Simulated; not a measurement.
def2 core potentials replace the inner electrons of Sb.

Species: SbSi28H36 (central Si replaced) (charge 0, multiplicity 2).

These are PBE-D3(BJ)/def2-SVP values and carry that method's errors. No frequencies were computed at this level.

Input:
```yaml
crystal:
  periodic: [false, false, false]
  atoms:
    - { symbol: Sb, position_ang: [0.0199, -0.0264, 0.0042] }
    - { symbol: Si, position_ang: [-1.3637, -1.3629, 1.3553] }
    - { symbol: Si, position_ang: [-1.3782, 1.3544, -1.3662] }
    - { symbol: Si, position_ang: [1.3902, -1.3561, -1.361] }
    - { symbol: Si, position_ang: [1.3542, 1.35, 1.3469] }
    - { symbol: Si, position_ang: [-2.7194, -2.711, -0.0024] }
    - { symbol: Si, position_ang: [-2.7059, -0.0028, -2.7148] }
    - { symbol: Si, position_ang: [-2.7001, 0.0046, 2.7099] }
    - { symbol: Si, position_ang: [-2.7174, 2.7196, 0.0193] }
    - { symbol: Si, position_ang: [-0.0032, -2.7183, -2.705] }
    - { symbol: Si, position_ang: [-0.0094, -2.7187, 2.7238] }
    - { symbol: Si, position_ang: [0.0053, 2.7151, -2.7083] }
    - { symbol: Si, position_ang: [-0.0288, 2.7244, 2.7054] }
    - { symbol: Si, position_ang: [2.6978, -2.7131, 0.007] }
    - { symbol: Si, position_ang: [2.71, -0.0116, -2.7147] }
    - { symbol: Si, position_ang: [2.7139, 0.0132, 2.7225] }
    - { symbol: Si, position_ang: [2.7164, 2.7253, -0.0021] }
    - { symbol: Si, position_ang: [-4.0823, -1.3525, -1.3517] }
    - { symbol: Si, position_ang: [-4.0752, 1.3488, 1.3598] }
    - { symbol: Si, position_ang: [-1.383, -4.0664, -1.3526] }
    - { symbol: Si, position_ang: [-1.3744, -1.3577, -4.0822] }
    - { symbol: Si, position_ang: [-1.3505, 1.3363, 4.0633] }
    - { symbol: Si, position_ang: [-1.3509, 4.0832, 1.3359] }
    - { symbol: Si, position_ang: [1.352, -4.07, 1.3514] }
    - { symbol: Si, position_ang: [1.3729, -1.3702, 4.076] }
    - { symbol: Si, position_ang: [1.3465, 1.3707, -4.0727] }
    - { symbol: Si, position_ang: [1.3533, 4.0545, -1.3407] }
    - { symbol: Si, position_ang: [4.0795, -1.3508, 1.3689] }
    - { symbol: Si, position_ang: [4.0755, 1.3503, -1.3655] }
    - { symbol: H, position_ang: [-3.5665, -3.5451, 0.8283] }
    - { symbol: H, position_ang: [-3.5644, 0.8389, -3.5557] }
    - { symbol: H, position_ang: [-3.5527, -0.8563, 3.5406] }
    - { symbol: H, position_ang: [-3.5585, 3.5692, -0.8354] }
    - { symbol: H, position_ang: [0.8446, -3.5619, -3.555] }
    - { symbol: H, position_ang: [-0.8459, -3.5506, 3.55] }
    - { symbol: H, position_ang: [-0.8421, 3.556, -3.5525] }
    - { symbol: H, position_ang: [0.8447, 3.5826, 3.5729] }
    - { symbol: H, position_ang: [3.5724, -3.5792, -0.8463] }
    - { symbol: H, position_ang: [3.5513, -0.8384, -3.5807] }
    - { symbol: H, position_ang: [3.5692, 0.8528, 3.5449] }
    - { symbol: H, position_ang: [3.5476, 3.5491, 0.8434] }
    - { symbol: H, position_ang: [-4.9095, -2.1808, -2.2024] }
    - { symbol: H, position_ang: [-4.9083, -0.5138, -0.497] }
    - { symbol: H, position_ang: [-4.9085, 0.5274, 0.5038] }
    - { symbol: H, position_ang: [-4.9179, 2.1915, 2.2155] }
    - { symbol: H, position_ang: [-2.1944, -4.9193, -2.205] }
    - { symbol: H, position_ang: [-0.5102, -4.9233, -0.5239] }
    - { symbol: H, position_ang: [-2.1961, -2.1766, -4.9179] }
    - { symbol: H, position_ang: [-0.5207, -0.5271, -4.9288] }
    - { symbol: H, position_ang: [-2.1957, 2.2081, 4.9155] }
    - { symbol: H, position_ang: [-0.5118, 0.5149, 4.9168] }
    - { symbol: H, position_ang: [-2.2162, 4.91, 2.2015] }
    - { symbol: H, position_ang: [-0.5229, 4.9098, 0.5064] }
    - { symbol: H, position_ang: [0.5107, -4.9077, 0.5105] }
    - { symbol: H, position_ang: [2.1984, -4.9081, 2.2069] }
    - { symbol: H, position_ang: [0.531, -0.5363, 4.924] }
    - { symbol: H, position_ang: [2.1951, -2.1999, 4.9238] }
    - { symbol: H, position_ang: [0.5249, 0.5241, -4.9139] }
    - { symbol: H, position_ang: [2.216, 2.1968, -4.9169] }
    - { symbol: H, position_ang: [0.522, 4.9091, -0.493] }
    - { symbol: H, position_ang: [2.2101, 4.9364, -2.2007] }
    - { symbol: H, position_ang: [4.9111, -2.1996, 2.2078] }
    - { symbol: H, position_ang: [4.909, -0.5116, 0.5144] }
    - { symbol: H, position_ang: [4.9311, 0.5071, -0.5041] }
    - { symbol: H, position_ang: [4.9085, 2.19, -2.2075] }
basis:
  gaussian: { orbitals: def2-svp }
hamiltonian:
  xc: pbe
  dispersion: d3bj
relax:
  max_steps: 150
  f_tol: 0.02
scf:
  lower_state_search: light
magnetization:
  spin_polarized: true
  initial_magnetization: 1
```

Output:

```
[...]
these checks for a lower state are left out or cut short: starts, cluster_reference, orbital_swaps, neighbouring_geometries, increment
7892 factors; their error is unknown
mean field evaluation 96: about -227522.1707 eV, gradient 3.0e-2 eV
mean field -227522.17067722 eV, -8361.2855523216 hartree, gradient 1.9e-5 eV, S^2 0.752660; 0 other end points of the search recorded, 0 dependent functions left out
reference -227522.17077831 eV, -8361.2855560364 hartree; 226, 225 occupied and 484, 485 virtual orbitals, 7892 factors
relax step   5: F+E_penalty+E_count = -227527.39285491 eV  Δ(F+E_penalty+E_count) = -3.248e-2 eV  max|allowed force component| = 9.167e-2 eV/Å  Δτ_max = 0.0892 Å  (44 SCF iters, accepted)
these checks for a lower state are left out or cut short: starts, cluster_reference, orbital_swaps, neighbouring_geometries, increment
7892 factors; their error is unknown
mean field -227522.20126071 eV, -8361.2866762442 hartree, gradient 1.5e-5 eV, S^2 0.753178; 0 other end points of the search recorded, 0 dependent functions left out
reference -227522.20136131 eV, -8361.2866799412 hartree; 226, 225 occupied and 484, 485 virtual orbitals, 7892 factors
relax step   6: F+E_penalty+E_count = -227527.40986821 eV  Δ(F+E_penalty+E_count) = -1.701e-2 eV  max|allowed force component| = 2.139e-1 eV/Å  Δτ_max = 0.1838 Å  (44 SCF iters, accepted)
these checks for a lower state are left out or cut short: starts, cluster_reference, orbital_swaps, neighbouring_geometries, increment
7892 factors; their error is unknown
mean field -227522.20921213 eV, -8361.2869684533 hartree, gradient 2.5e-5 eV, S^2 0.753190; 0 other end points of the search recorded, 0 dependent functions left out
reference -227522.20931256 eV, -8361.2869721440 hartree; 226, 225 occupied and 484, 485 virtual orbitals, 7892 factors
relax step   7: F+E_penalty+E_count = -227527.42312990 eV  Δ(F+E_penalty+E_count) = -1.326e-2 eV  max|allowed force component| = 1.504e-1 eV/Å  Δτ_max = 0.0264 Å  (41 SCF iters, accepted)
these checks for a lower state are left out or cut short: starts, cluster_reference, orbital_swaps, neighbouring_geometries, increment
7892 factors; their error is unknown
mean field -227522.20481421 eV, -8361.2868068329 hartree, gradient 1.8e-5 eV, S^2 0.753365; 0 other end points of the search recorded, 0 dependent functions left out
reference -227522.20491368 eV, -8361.2868104884 hartree; 226, 225 occupied and 484, 485 virtual orbitals, 7892 factors
relax step   8: F+E_penalty+E_count = -227527.45428945 eV  Δ(F+E_penalty+E_count) = -3.116e-2 eV  max|allowed force component| = 1.017e-1 eV/Å  Δτ_max = 0.1433 Å  (44 SCF iters, accepted)
these checks for a lower state are left out or cut short: starts, cluster_reference, orbital_swaps, neighbouring_geometries, increment
7892 factors; their error is unknown
mean field evaluation 128: about -227522.2073 eV, gradient 6.4e-3 eV
mean field -227522.20732440 eV, -8361.2868990804 hartree, gradient 2.5e-5 eV, S^2 0.753025; 0 other end points of the search recorded, 0 dependent functions left out
reference -227522.20742412 eV, -8361.2869027450 hartree; 226, 225 occupied and 484, 485 virtual orbitals, 7892 factors
relax step   9: F+E_penalty+E_count = -227527.45940449 eV  Δ(F+E_penalty+E_count) = -5.115e-3 eV  max|allowed force component| = 1.390e-1 eV/Å  Δτ_max = 0.0774 Å  (41 SCF iters, accepted)
these checks for a lower state are left out or cut short: starts, cluster_reference, orbital_swaps, neighbouring_geometries, increment
7892 factors; their error is unknown
mean field -227522.21732522 eV, -8361.2872666040 hartree, gradient 2.2e-5 eV, S^2 0.753179; 0 other end points of the search recorded, 0 dependent functions left out
reference -227522.21742469 eV, -8361.2872702593 hartree; 226, 225 occupied and 484, 485 virtual orbitals, 7892 factors
relax step  10: F+E_penalty+E_count = -227527.46951916 eV  Δ(F+E_penalty+E_count) = -1.011e-2 eV  max|allowed force component| = 7.556e-2 eV/Å  Δτ_max = 0.0447 Å  (41 SCF iters, accepted)
these checks for a lower state are left out or cut short: starts, cluster_reference, orbital_swaps, neighbouring_geometries, increment
7892 factors; their error is unknown
mean field -227522.21713868 eV, -8361.2872597488 hartree, gradient 3.5e-5 eV, S^2 0.753261; 0 other end points of the search recorded, 0 dependent functions left out
reference -227522.21723766 eV, -8361.2872633862 hartree; 226, 225 occupied and 484, 485 virtual orbitals, 7892 factors
relax step  11: F+E_penalty+E_count = -227527.47934892 eV  Δ(F+E_penalty+E_count) = -9.830e-3 eV  max|allowed force component| = 7.862e-2 eV/Å  Δτ_max = 0.0709 Å  (41 SCF iters, accepted)
these checks for a lower state are left out or cut short: starts, cluster_reference, orbital_swaps, neighbouring_geometries, increment
7892 factors; their error is unknown
mean field -227522.22411234 eV, -8361.2875160261 hartree, gradient 2.0e-5 eV, S^2 0.753221; 0 other end points of the search recorded, 0 dependent functions left out
reference -227522.22421134 eV, -8361.2875196643 hartree; 226, 225 occupied and 484, 485 virtual orbitals, 7892 factors
relax step  12: F+E_penalty+E_count = -227527.48584311 eV  Δ(F+E_penalty+E_count) = -6.494e-3 eV  max|allowed force component| = 4.852e-2 eV/Å  Δτ_max = 0.0331 Å  (41 SCF iters, accepted)
these checks for a lower state are left out or cut short: starts, cluster_reference, orbital_swaps, neighbouring_geometries, increment
7892 factors; their error is unknown
mean field -227522.22955785 eV, -8361.2877161447 hartree, gradient 1.4e-5 eV, S^2 0.753118; 0 other end points of the search recorded, 0 dependent functions left out
reference -227522.22965699 eV, -8361.2877197882 hartree; 226, 225 occupied and 484, 485 virtual orbitals, 7892 factors
relax step  13: F+E_penalty+E_count = -227527.48772439 eV  Δ(F+E_penalty+E_count) = -1.881e-3 eV  max|allowed force component| = 3.621e-2 eV/Å  Δτ_max = 0.0367 Å  (40 SCF iters, accepted)
these checks for a lower state are left out or cut short: starts, cluster_reference, orbital_swaps, neighbouring_geometries, increment
7892 factors; their error is unknown
mean field evaluation 160: about -227523.1265 eV, gradient 4.1e-3 eV
mean field -227522.22971981 eV, -8361.2877220965 hartree, gradient 1.4e-5 eV, S^2 0.753164; 0 other end points of the search recorded, 0 dependent functions left out
reference -227522.22981889 eV, -8361.2877257378 hartree; 226, 225 occupied and 484, 485 virtual orbitals, 7892 factors
relax step  14: F+E_penalty+E_count = -227527.48845852 eV  Δ(F+E_penalty+E_count) = -7.341e-4 eV  max|allowed force component| = 1.271e-2 eV/Å  Δτ_max = 0.0141 Å  (40 SCF iters, accepted)
7892 factors; their error is unknown
mean field evaluation 192: about -227520.1957 eV, gradient 7.3e0 eV
mean field -227522.22971981 eV, -8361.2877220965 hartree, gradient 1.4e-5 eV, S^2 0.753164; 5 other end points of the search recorded, 0 dependent functions left out
reference -227522.22981889 eV, -8361.2877257378 hartree; 226, 225 occupied and 484, 485 virtual orbitals, 7892 factors
Total energy: -227527.48855760 eV, -8361.4809808210 hartree
Atom 0 at    -0.003179     0.002749    -0.277430 Å, force     0.000495    -0.000079    -0.005943 eV/Å
Atom 1 at    -1.423994    -1.419016     1.352301 Å, force     0.005323    -0.005825    -0.004321 eV/Å
Atom 2 at    -1.716481     1.714785    -1.455557 Å, force     0.006762     0.002636    -0.002004 eV/Å
Atom 3 at     1.711444    -1.710794    -1.446473 Å, force    -0.004027    -0.012581    -0.008643 eV/Å
Atom 4 at     1.421341     1.420153     1.353120 Å, force    -0.006131    -0.002866     0.003836 eV/Å
Atom 5 at    -2.754929    -2.750664    -0.062870 Å, force     0.001643    -0.000462     0.010220 eV/Å
Atom 6 at    -2.817441     0.079165    -2.740758 Å, force    -0.008145    -0.006971     0.003012 eV/Å
Atom 7 at    -2.745087     0.025117     2.664732 Å, force    -0.004916     0.000776     0.004069 eV/Å
Atom 8 at    -2.969394     2.965507     0.061594 Å, force     0.003627    -0.003605    -0.000585 eV/Å
Atom 9 at     0.079769    -2.816787    -2.735335 Å, force     0.004392     0.000330     0.009509 eV/Å
Atom 10 at     0.023486    -2.741946     2.660346 Å, force    -0.002803    -0.012707     0.004621 eV/Å
Atom 11 at    -0.076358     2.820026    -2.731944 Å, force    -0.000662     0.002779     0.000804 eV/Å
Atom 12 at    -0.023159     2.744663     2.662819 Å, force     0.000834    -0.002429     0.004928 eV/Å
Atom 13 at     2.968659    -2.970051     0.061343 Å, force    -0.007083    -0.000797     0.001054 eV/Å
Atom 14 at     2.818411    -0.079000    -2.730734 Å, force     0.003947     0.006601    -0.004421 eV/Å
Atom 15 at     2.746091    -0.025427     2.660663 Å, force     0.001459    -0.005458     0.003720 eV/Å
Atom 16 at     2.755123     2.751915    -0.056067 Å, force     0.001112    -0.001257    -0.002811 eV/Å
Atom 17 at    -4.116317    -1.439810    -1.478747 Å, force     0.003330     0.001778    -0.010541 eV/Å
Atom 18 at    -4.159812     1.515089     1.492906 Å, force     0.004249    -0.001394     0.005245 eV/Å
Atom 19 at    -1.444555    -4.113266    -1.478739 Å, force    -0.002797     0.000377     0.000494 eV/Å
Atom 20 at    -1.416471    -1.419206    -3.938364 Å, force     0.000753     0.008515     0.002171 eV/Å
Atom 21 at    -1.469430     1.471138     4.021605 Å, force     0.002635    -0.001876     0.002366 eV/Å
Atom 22 at    -1.516475     4.155755     1.490972 Å, force    -0.000056     0.003022     0.001224 eV/Å
Atom 23 at     1.513551    -4.159386     1.489696 Å, force    -0.003570     0.004206     0.007213 eV/Å
Atom 24 at     1.474212    -1.473394     4.019050 Å, force    -0.001632     0.002638     0.002838 eV/Å
Atom 25 at     1.417765     1.416717    -3.931021 Å, force    -0.001845    -0.001639    -0.012490 eV/Å
Atom 26 at     1.446341     4.114867    -1.471308 Å, force    -0.002852     0.002246    -0.007169 eV/Å
Atom 27 at     4.160481    -1.518306     1.490294 Å, force     0.001142     0.010468     0.003640 eV/Å
Atom 28 at     4.116540     1.445065    -1.475864 Å, force     0.000229    -0.001884     0.004474 eV/Å
Atom 29 at    -3.633767    -3.628386     0.800510 Å, force     0.003918     0.003336    -0.002343 eV/Å
Atom 30 at    -3.717119     0.716713    -3.776084 Å, force     0.002113    -0.002257     0.002119 eV/Å
Atom 31 at    -3.615900    -0.842000     3.549014 Å, force     0.002975     0.001075    -0.003233 eV/Å
Atom 32 at    -3.952460     3.949241    -0.539249 Å, force    -0.004759     0.005886    -0.004023 eV/Å
Atom 33 at     0.720867    -3.717283    -3.767396 Å, force    -0.000399    -0.000367    -0.000420 eV/Å
Atom 34 at    -0.845340    -3.612487     3.543908 Å, force     0.006546     0.003865    -0.005200 eV/Å
Atom 35 at    -0.710962     3.721335    -3.767365 Å, force     0.000990     0.001382    -0.000047 eV/Å
Atom 36 at     0.843057     3.618274     3.545251 Å, force    -0.001323    -0.003461    -0.003509 eV/Å
Atom 37 at     3.949349    -3.953545    -0.544960 Å, force     0.000669     0.000556    -0.000413 eV/Å
Atom 38 at     3.716341    -0.719506    -3.765512 Å, force     0.001199     0.001718     0.000949 eV/Å
Atom 39 at     3.617066     0.843832     3.542557 Å, force    -0.000053    -0.002760    -0.001333 eV/Å
Atom 40 at     3.631218     3.627717     0.811113 Å, force     0.002326     0.001332     0.000402 eV/Å
Atom 41 at    -4.746986    -2.387996    -2.472568 Å, force     0.003959     0.004755     0.005474 eV/Å
Atom 42 at    -5.224956    -0.774827    -0.709786 Å, force     0.000779    -0.001027    -0.000619 eV/Å
Atom 43 at    -5.264379     0.795366     0.769148 Å, force    -0.005381    -0.001541    -0.004183 eV/Å
Atom 44 at    -4.799022     2.375752     2.558609 Å, force    -0.000728     0.000661     0.003598 eV/Å
Atom 45 at    -2.393677    -4.738215    -2.475040 Å, force     0.004044     0.001814     0.003242 eV/Å
Atom 46 at    -0.785968    -5.226030    -0.709948 Å, force    -0.001587     0.002730    -0.001948 eV/Å
Atom 47 at    -2.407871    -2.410057    -4.509927 Å, force    -0.002163    -0.003620    -0.001949 eV/Å
Atom 48 at    -0.748538    -0.752309    -5.108738 Å, force     0.000967     0.000788    -0.000617 eV/Å
Atom 49 at    -2.439296     2.441679     4.654478 Å, force     0.001813    -0.001692     0.000079 eV/Å
Atom 50 at    -0.748380     0.749314     5.126080 Å, force    -0.001392     0.001764    -0.002682 eV/Å
Atom 51 at    -2.375165     4.795202     2.558468 Å, force     0.001048    -0.000547     0.000440 eV/Å
Atom 52 at    -0.800044     5.260850     0.764149 Å, force     0.000748     0.002047    -0.001502 eV/Å
Atom 53 at     0.793154    -5.260580     0.760806 Å, force     0.000457    -0.002187    -0.000571 eV/Å
Atom 54 at     2.367614    -4.803084     2.558615 Å, force    -0.002311     0.002577    -0.003295 eV/Å
Atom 55 at     0.757637    -0.754598     5.128381 Å, force     0.000958    -0.001696    -0.002640 eV/Å
Atom 56 at     2.444809    -2.447668     4.645567 Å, force    -0.004018     0.003888    -0.001474 eV/Å
Atom 57 at     0.745729     0.745160    -5.097179 Å, force     0.003400     0.004337     0.006829 eV/Å
Atom 58 at     2.407347     2.406165    -4.509811 Å, force    -0.003661    -0.004826     0.001954 eV/Å
Atom 59 at     0.786223     5.227223    -0.703624 Å, force    -0.000134    -0.000028     0.000190 eV/Å
Atom 60 at     2.394869     4.740330    -2.467750 Å, force    -0.002861    -0.000952     0.002817 eV/Å
Atom 61 at     4.801058    -2.373774     2.559802 Å, force    -0.001513     0.000928    -0.002785 eV/Å
Atom 62 at     5.264399    -0.800388     0.762509 Å, force    -0.001063    -0.001338     0.000075 eV/Å
Atom 63 at     5.232519     0.787112    -0.711254 Å, force    -0.001966     0.000233    -0.000323 eV/Å
Atom 64 at     4.736839     2.395911    -2.473005 Å, force     0.000990    -0.001915     0.000431 eV/Å
Dipole moment:     0.000104     0.000150     0.125361 e Å
```

Cost: around 4 core-hours (rough).
